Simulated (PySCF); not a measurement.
**Tb(CN)3 at several levels of theory**

Computed with PySCF 2.14.0 (density fitting, no spin-orbit coupling) at the geometry relaxed with PBE0:

```xyz
7
Tb(CN)3 (singlet in the valence; each metal's 4f electrons, 8 of them, lie in its core potential, out of spins and levels)
Tb    0.0000    0.0000    0.0000
C     2.3578    0.0000    0.0000
N     3.5244    0.0000    0.0000
C    -1.1789    2.0419    0.0000
N    -1.7622    3.0522    0.0000
C    -1.1789   -2.0419    0.0000
N    -1.7622   -3.0522    0.0000
```

```
    level                                                 basis    state  HOMO (eV)  gap (eV)  charge on Tb1 (e)  population of f-type functions on Tb1 (polarisation alone where 4f lies in the core)  dipole about the centre of mass (D)  largest force component (eV/Å)
     PBE0     Tb lcecp-1-SVP with ECP54, C def2-SVP, N def2-SVP  singlet      -9.84      6.09               1.42                                                                                  0.03                                 0.00                            0.01
CAM-B3LYP                                              the same  singlet     -11.29      8.33               1.38                                                                                  0.03                                 0.00                            0.69
     PBE0  Tb lcecp-1-TZVP with ECP54, C def2-TZVP, N def2-TZVP  singlet      -9.93      6.10               1.73                                                                                  0.03                                 0.00                            0.94
```

In the lcecp rows the 4f levels are missing from HOMO and gap, and the state counts the valence alone.

Charges are Mulliken's, which hang on the basis. The relaxation used the grid (50, 194), these runs (75, 302) or, all-electron (x2c bases, spin-free X2C Hamiltonian), (99, 590).

Question: What does wB97X with Tb lcecp-1-SVP with ECP54, C def2-SVP, N def2-SVP give here?

Answer: state singlet, HOMO (eV) -12.38, gap (eV) 10.73, charge on Tb1 (e) 1.46, population of f-type functions on Tb1 (polarisation alone where 4f lies in the core) 0.04, dipole about the centre of mass (D) 0.00, largest force component (eV/Å) 0.53. Time: 8.8 s on 2 threads of Arm Neoverse V1, on a shared host, from an already converged density.

In the first row's basis the gap widens with exact exchange: 6.1 eV for PBE0 (a fixed share); 8.3 to 10.7 eV for CAM-B3LYP, wB97X (rising or full at long range).

A frequency check found unstable modes (1, the lowest at -15 cm⁻¹), so the relaxed geometry is a saddle point, or these are noise. An lcecp potential fixes the number of 4f electrons, so in runs with it no electron can move into or out of that shell.
